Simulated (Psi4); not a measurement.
Someone meant to run HF/6-31G* (Psi4) on C3H7O, doublet, at a GFN2-xTB geometry.

Here is a job for Psi4.
```
memory 2 GB

molecule mol {
0 2
O     0.144342   -0.718650    0.067047
C    -0.007353    0.665673   -0.151109
C     1.413592   -1.200723   -0.007712
C    -1.467308    1.034826    0.057513
H     0.635332    1.225003    0.545541
H     0.307875    0.915086   -1.175526
H     2.243028   -0.524085    0.103346
H     1.497669   -2.231607    0.271952
H    -2.092367    0.476691   -0.634090
H    -1.771387    0.790990    1.071910
H    -1.608478    2.098472   -0.111658

set {
  basis 6-31g*
  reference uhf
}

energy('scf')
print_variables()
```

The log (banner, timings and long lists left out):

```
Traceback (most recent call last):
  File "psi4", line 375, in <module>

  File "<string>", line 15
SyntaxError: '{' was never closed

!--------------------------------!
!                                !
!  '{' was never closed          !
!                                !
!--------------------------------!
```

**Question.** What went wrong, and how is it mended?

**Answer.** The molecule block isn't closed. The program stops before any SCF cycle: `SyntaxError: '{' was never closed`. Mend: close it with }.
```diff
+}
```
The mended run converges to -192.47602 Eh.
